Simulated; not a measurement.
Consider the ligand exchange at the Si–O bond: `FC(F)(F)O[SiH3]` + `[SiH3]C#CS` → `[SiH3]C#CS[SiH3]` + `OC(F)(F)F`.

Computed with an electronic-structure code on PBE0-D4/def2-TZVP structures; ΔE is electronic, products minus reactants. CCSD(T)/CBS is the MP2 limit (def2-TZVPP, def2-QZVPP) plus CCSD(T) − MP2 in def2-TZVPP, frozen cores. Functionals use def2-TZVPP. B3LYP here is the variant with VWN-RPA as its local correlation; programs differ in this. Each species was taken in one conformer, which may not be the lowest.

CCSD(T)/CBS gives +0.24 eV.

Q: Another level gave +0.12 eV. Which?
A. B3LYP/def2-TZVPP
B. CCSD(T)/def2-TZVPP
C. PBE/def2-TZVPP
D. HF/def2-TZVPP

A: C. PBE 0.12, B3LYP 0.30, CCSD(T)/def2-TZVPP 0.25, HF/def2-TZVPP 0.41 eV.

Largest T1 diagnostic among the species: 0.013.

The D4 term adds −0.04 eV with B3LYP and −0.02 eV with PBE0; it sums over pairs of atoms, weighted by their polarisabilities, and B3LYP, whose exchange is more repulsive, gets the larger term. In def2-TZVPP, CCSD(T) changes the Hartree–Fock value by −0.16 eV (the triples alone add −0.04 eV) and MP2 changes it by −0.21 eV.

CCSD(T)/CBS has its own doubt, a few kJ/mol and more with outer-core shells, so smaller differences from it don't rank the levels.

Wall-clock times of runs on species here (6 to 11 atoms): PBE0-D4/def2-TZVPP single point (4 runs), 1.4 to 3.7 s each; CCSD(T)/def2-TZVPP single point (4 runs), 16 s to 3.4 min each. They ran on 2 to 4 threads of Arm Neoverse V1 or Arm Neoverse V2 (where recorded). Some hosts were shared with other jobs. The program was a development build.
